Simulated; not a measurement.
Geometry optimisation, UKS PBE/def2-SVP.

input.yaml

```yaml
crystal:
  periodic: [false, false, false]
  atoms:
    - { symbol: Ti, position_ang: [0.0, 0.0, 0.0] }
    - { symbol: F, position_ang: [0.0, 0.0, 2.08] }
    - { symbol: O, position_ang: [1.8106, 0.0, -0.6394] }
    - { symbol: H, position_ang: [2.1269, -0.9521, -0.756] }
    - { symbol: O, position_ang: [-0.9043, 1.5667, -0.6394] }
    - { symbol: H, position_ang: [-1.8621, 1.336, -0.8617] }
    - { symbol: O, position_ang: [-0.9043, -1.5667, -0.6394] }
    - { symbol: H, position_ang: [-1.359, -2.0324, 0.133] }
    - { symbol: "N", position_ang: [0.0, 0.0, 3.66] }
    - { symbol: H, position_ang: [-0.496, -0.7725, 4.19] }
    - { symbol: H, position_ang: [0.496, 0.7725, 4.19] }
magnetization:
  spin_polarized: true
  initial_magnetization: 1
basis:
  gaussian: { orbitals: def2-SVP }
hamiltonian:
  xc: pbe
relax:
  f_tol: 0.15
  max_steps: 25
  restrain:
    - { distance: [1, 8], at: 1.28, k: 30.0 }
    - { distance: [0, 1], at: 3.03, k: 30.0 }
```

Run as:

```bash
$ dft run input.yaml --threads 4 --pin off --max-ram 5120MiB --backend cpu --events-out ev --progress --plain --runs-dir out
```

Problem. Where does it end, and by what steps?

Solution. The run ended unconverged. The restraints hold the end off the free minimum; the threshold counts their pulls, which the force column leaves out. Restrained pairs: F2–N9 (1.58 → 1.37 Å), Ti1–F2 (2.08 → 3.03 Å). After 24 steps the energy has fallen by 1.146 eV (the restraints' own energy left out); H11 moved furthest, 1.90 Å.

| step | energy less start (eV) | largest force component (eV/Å) | accepted |
| --- | --- | --- | --- |
| 0 | 0.0000 | 4.689 | yes |
| 1 | -0.0018 | 2.251 | yes |
| 2 | 0.2115 | 5.573 | yes |
| 3 | -0.1172 | 1.440 | yes |
| 4 | -0.4460 | 2.014 | yes |
| 5 | -0.7619 | 2.184 | yes |
| 6 | -0.8138 | 2.545 | yes |
| 7 | -0.8687 | 2.457 | yes |
| 8 | -0.8723 | 2.508 | yes |
| 9 | -0.8981 | 2.322 | yes |
| 10 | -0.8944 | 2.250 | no |
| 11 | -0.9054 | 2.275 | yes |
| 12 | -0.9184 | 2.160 | yes |
| 13 | -0.9327 | 2.015 | yes |
| 14 | -0.9356 | 1.989 | yes |
| 15 | -0.9596 | 1.705 | yes |
| 16 | -0.9954 | 1.389 | yes |
| 17 | -1.0372 | 1.522 | yes |
| 18 | -1.0843 | 1.693 | yes |
| 19 | -1.1198 | 1.855 | yes |
| 20 | -1.1186 | 1.989 | yes |
| 21 | -1.1215 | 1.978 | yes |
| 22 | -1.1251 | 2.030 | yes |
| 23 | -1.1407 | 2.041 | yes |
| 24 | -1.1458 | 2.065 | yes |

```xyz
11
Properties=species:S:1:pos:R:3
Ti -0.207 -0.095 -0.286
F -0.751 -0.517 2.668
O 1.450 0.039 0.517
H 2.136 -0.649 0.598
O -1.116 1.459 -0.399
H -2.021 1.693 -0.669
O -0.976 -1.645 -0.720
H -1.240 -2.579 -0.533
N 0.413 -0.179 3.297
H 0.186 0.733 3.749
H 1.033 0.092 2.495
```

The run took 89 s on 4 threads of Arm Neoverse V1, on a shared host, peak memory 0.27 GiB.
